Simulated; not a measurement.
Two structures of CH8OSi2, singlet, reached by relaxing down either side of one saddle point (PBE0-D4/def2-TZVP). Energies are electronic, without zero-point energy. Basis: def2-TZVPP and def2-QZVPP; cores frozen in the correlated methods. Extrapolation: Hartree–Fock as exp(−7.88 √X), correlation as X^−2.97. First:

```xyz
12
angstrom
Si -0.4627 -0.2450 0.3925
C 1.2514 -0.3411 1.1314
O -1.0080 -1.7266 -0.1105
H -1.1995 -2.3812 0.5625
H -1.3812 0.3109 1.4338
Si -0.5059 1.1255 -1.5057
H 1.2640 -0.9857 2.0149
H 1.9707 -0.7358 0.4101
H 1.5873 0.6530 1.4402
H 0.4011 0.5969 -2.5617
H -1.8784 1.2364 -2.0686
H -0.0391 2.4926 -1.1389
```

Second:

Si1  (-1.591, -0.198, 0.173)
C2  (1.421, -0.751, 1.103)
O3  (-2.089, -1.619, -0.045)
H4  (0.717, -1.563, 0.911)
H5  (-1.788, 0.523, 1.469)
Si6  (-0.566, 1.065, -1.522)
H7  (2.148, -1.087, 1.843)
H8  (1.937, -0.485, 0.181)
H9  (0.908, 0.125, 1.507)
H10  (0.254, 0.165, -2.369)
H11  (-1.633, 1.703, -2.336)
H12  (0.283, 2.123, -0.913)
(Å)

Problem. Which bonds change from the first to the second?

Solution. CH₈OSi₂ ([CH3][SiH]([OH])[SiH3]) → Si₂H₄O ([O][SiH][SiH3]) + CH₄; bonds formed: C2–H4; bonds broken: Si1–C2, O3–H4.

Problem. Give the saddle point's structure and its height above each. (Judge from chemistry; the value comes from the calculation.)

Solution. Computed: 289.4 kJ/mol above the first and 121.9 kJ/mol above the second (CCSD(T) at an estimated basis limit (MP2 extrapolated from triple and quadruple zeta, plus CCSD(T) − MP2 in triple zeta)).
```tsv
atom	x (Å)	y (Å)	z (Å)
Si1	-0.9030	-0.2512	0.3563
C2	1.0693	-0.6817	1.0073
O3	-1.2506	-1.7797	0.2382
H4	0.0940	-1.5218	0.6844
H5	-1.4189	0.5666	1.4964
Si6	-0.5090	1.1147	-1.5162
H7	1.3712	-1.2923	1.8632
H8	1.8114	-0.7318	0.2129
H9	1.0325	0.3438	1.4029
H10	0.3615	0.4084	-2.4919
H11	-1.8102	1.4433	-2.1575
H12	0.1516	2.3817	-1.0959
```

The T1 diagnostic stays at or below 0.018.

Labels in which every atom is bracketed show which atoms are joined, not bond orders.

For scale, one of the runs: CCSD(T)/def2-TZVPP, 258 basis functions (an equivalent command: `dft run in.yaml --threads 4`). The run took 110 s on 4 CPU threads (shared host), with 5.6 GiB of host memory at its peak.
